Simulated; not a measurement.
C3H8Cl3NTi⁺, that is Ti(NMeEt)Cl3 with one electron fewer. The state is a doublet with charge 1. Geometry PBE0-D4/def2-SVP, that of the neutral singlet; atoms count from 1.

```xyz
16

Ti    1.9860   -0.4134   -0.2839
N     0.1730   -0.3518   -0.2477
C    -0.4121   -0.1572   -1.5554
C    -0.7365   -0.4094    0.8827
C    -1.2556    0.9573    1.3048
H    -1.1030   -0.9841   -1.7992
H    -0.9566    0.8010   -1.6191
H     0.3688   -0.1409   -2.3331
H    -1.5767   -1.0778    0.6160
H    -0.2091   -0.8826    1.7238
H    -1.9443    0.8536    2.1564
H    -0.4229    1.6071    1.6124
H    -1.8023    1.4605    0.4934
Cl    2.6668    1.4899   -1.1479
Cl    2.5638   -2.0915   -1.5829
Cl    2.6607   -0.6608    1.7797
```

Estimate the Mulliken populations from the PBE0/def2-TZVP orbitals of the program.


```
atom  charge (e)  spin (α − β)  d electrons
 Ti1        0.99         -0.06         2.27
  N2       -0.14          0.74            –
  C3       -0.30         -0.03            –
  C4       -0.15         -0.03            –
  C5       -0.38          0.07            –
  H6        0.21          0.05            –
  H7        0.21          0.05            –
  H8        0.20          0.00            –
  H9        0.18          0.03            –
 H10        0.19          0.01            –
 H11        0.19          0.01            –
 H12        0.17          0.00            –
 H13        0.16          0.00            –
Cl14       -0.18          0.08            –
Cl15       -0.17          0.08            –
Cl16       -0.19          0.00            –
```
Mulliken values and Mayer orders depend strongly on the basis.

Where does the spin sit?

Summed by element: Ti -0.06, N 0.74, C 0.01, H 0.14, Cl 0.17, of 1 unpaired in all. Largest on single atoms: N2 0.74, Cl15 0.08, Cl14 0.08.

And the Mayer bond orders between bonded heavy atoms (over 0.3)?

Ti1–N2 0.82 (1.81 Å); Ti1–Cl14 1.27 (2.20 Å); Ti1–Cl15 1.28 (2.20 Å); Ti1–Cl16 1.31 (2.19 Å); N2–C3 0.94 (1.45 Å); N2–C4 0.95 (1.45 Å); C4–C5 0.97 (1.52 Å).
